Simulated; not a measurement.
A relaxation, step by step

C2H6BCl, singlet, PBE0-D4/def2-TZVP. Settings:

```yaml
hamiltonian: {xc: pbe0, dispersion: d4}
relax: {f_tol: 0.005, max_steps: 200}
```

Start, a step off a saddle point along its unstable mode:

```
atom    x (Å)    y (Å)    z (Å)
  B1  -0.1927   0.3188  -0.6944
  C2   0.4864   0.3437   1.0849
  C3  -0.7185  -0.9258  -1.0692
  H4   0.7196  -0.1945   0.2452
 Cl5   0.1584   1.8924  -1.3951
  H6   1.4421   0.8214   1.3050
  H7  -0.2938   1.1090   1.2506
  H8   0.2522  -0.4935   1.7375
  H9  -0.7575  -1.7811  -0.4033
 H10  -1.0963  -1.0903  -2.0610
```

| step | energy less the last (meV) | largest force component (eV/Å) |
| --- | --- | --- |
| 1 | 766.6 | 4.297 |
| 3 | 428.5 | 0.945 |
| 5 | 378.3 | 0.338 |
| 7 | 271.7 | 0.394 |
| 9 | 82.1 | 0.976 |
| 11 | 21.6 | 0.331 |
| 13 | 3.0 | 0.039 |
| 15 | 2.2 | 0.035 |
| 17 | 2.0 | 0.014 |
| 19 | 1.4 | 0.061 |
| 21 | 0.7 | 0.056 |
| 23 | 0.4 | 0.020 |
| 25 | 0.2 | 0.033 |
| 27 | 0.1 | 0.017 |
| 29 (rejected trial) | 0.2 | 0.068 |
| 31 | 0.0 | 0.001 |

Step 3, positions (Å) and forces (eV/Å):

```
atom       x       y       z      Fx      Fy      Fz
  B1  -0.149   0.297  -0.746  -0.225   0.017  -0.506
  C2   0.503   0.354   1.152   0.171   0.108   0.643
  C3  -0.775  -0.919  -1.087  -0.070  -0.139  -0.765
  H4   0.826  -0.203   0.200  -0.011   0.030  -0.039
 Cl5   0.202   1.877  -1.427   0.025  -0.144   0.151
  H6   1.403   0.923   1.401  -0.116  -0.068  -0.075
  H7  -0.358   1.020   1.211   0.045  -0.103  -0.158
  H8   0.340  -0.484   1.833   0.004   0.083  -0.103
  H9  -0.796  -1.785  -0.431  -0.046   0.052  -0.092
 H10  -1.196  -1.079  -2.106   0.223   0.166   0.945
```

Step 5, positions (Å) and forces (eV/Å):

```
atom       x       y       z      Fx      Fy      Fz
  B1  -0.155   0.298  -0.792  -0.086  -0.010  -0.330
  C2   0.507   0.358   1.180   0.239  -0.193  -0.110
  C3  -0.752  -0.934  -1.106  -0.238  -0.030  -0.338
  H4   0.830  -0.178   0.209  -0.076   0.095   0.279
 Cl5   0.214   1.884  -1.413  -0.001  -0.036   0.031
  H6   1.409   0.921   1.407  -0.042   0.079   0.127
  H7  -0.363   1.006   1.189   0.009   0.023  -0.015
  H8   0.337  -0.486   1.846   0.020   0.007   0.043
  H9  -0.796  -1.787  -0.439   0.045   0.023  -0.015
 H10  -1.231  -1.082  -2.080   0.131   0.042   0.328
```

Step 13, positions (Å) and forces (eV/Å):

```csv
atom,x,y,z,Fx,Fy,Fz
B1,-0.459,0.369,-1.675,0.009,0.018,-0.002
C2,0.743,0.291,1.603,0.002,0.004,-0.010
C3,-1.001,-0.890,-1.535,-0.009,-0.039,0.038
H4,1.190,-0.156,0.715,-0.005,-0.006,-0.001
Cl5,0.199,1.903,-1.862,-0.003,0.003,-0.007
H6,1.359,1.125,1.937,0.004,0.003,0.012
H7,-0.260,0.651,1.375,-0.001,-0.007,-0.006
H8,0.685,-0.460,2.390,0.004,0.003,0.012
H9,-0.958,-1.431,-0.596,0.000,0.013,-0.022
H10,-1.499,-1.401,-2.352,-0.001,0.008,-0.014
```

Last step (31):

```tsv
atom	x (Å)	y (Å)	z (Å)
B1	-0.4369	0.3850	-1.6593
C2	0.7450	0.2669	1.6256
C3	-1.0217	-0.8607	-1.5843
H4	1.1966	-0.3607	0.8570
Cl5	0.2666	1.9055	-1.7783
H6	1.2237	1.2456	1.6240
H7	-0.3211	0.3826	1.4288
H8	0.8814	-0.2033	2.5990
H9	-0.9818	-1.4669	-0.6866
H10	-1.5518	-1.2937	-2.4258
```

The run took about 64 s on 4 CPU threads of an Arm Neoverse V1 (shared host).
